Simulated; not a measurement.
A made-up structure of C$_{2}$H$_{2}$BS, doublet:

```
atom    x (Å)    y (Å)    z (Å)
  B1   0.7223  -2.4100   1.2701
  C2   0.2770  -1.3871   0.5211
  S3  -0.4333  -0.5151  -0.6172
  C4  -0.2235   1.0869  -0.4182
  H5   1.0751  -3.1388   2.0867
  H6   0.3419   1.5010   0.4059
```

It is relaxed with PBE-D4/def2-SVP and then PBE0-D4/def2-TZVP. Atoms count as bonded within 1.22 times the sum of their covalent radii (H–H: 0.88 Å). The end point is not checked to be a true minimum.

Task: Does its bonding change? (Judge from chemistry; the calculation decides.)

Result: The calculation gives: No: no bond forms or breaks.

Where it ends: The first stage lowers the energy by 0.21 eV in 11 steps. It ends as C₂H₂BS ([BH][C][S][CH]):
```json
{"atom": "B1", "x (Å)": "0.6895", "y (Å)": "-2.3494", "z (Å)": "1.3201"}
{"atom": "C2", "x (Å)": "0.1828", "y (Å)": "-1.4560", "z (Å)": "0.4610"}
{"atom": "S3", "x (Å)": "-0.4934", "y (Å)": "-0.5151", "z (Å)": "-0.6535"}
{"atom": "C4", "x (Å)": "-0.1541", "y (Å)": "1.0307", "z (Å)": "-0.3509"}
{"atom": "H5", "x (Å)": "1.1283", "y (Å)": "-3.1408", "z (Å)": "2.0662"}
{"atom": "H6", "x (Å)": "0.4063", "y (Å)": "1.5675", "z (Å)": "0.4055"}
```

Labels in which every atom is bracketed show which atoms are joined, not bond orders.

For scale, one of the runs: PBE0-D4/def2-TZVP relaxation, 142 basis functions, launched by `dft run in.yaml --threads 2 --pin off --events-out ev --progress --plain --max-ram 4352MiB`. Hardware: 2 CPU threads of an Arm Neoverse V2, shared host. Wall time about 40 s.
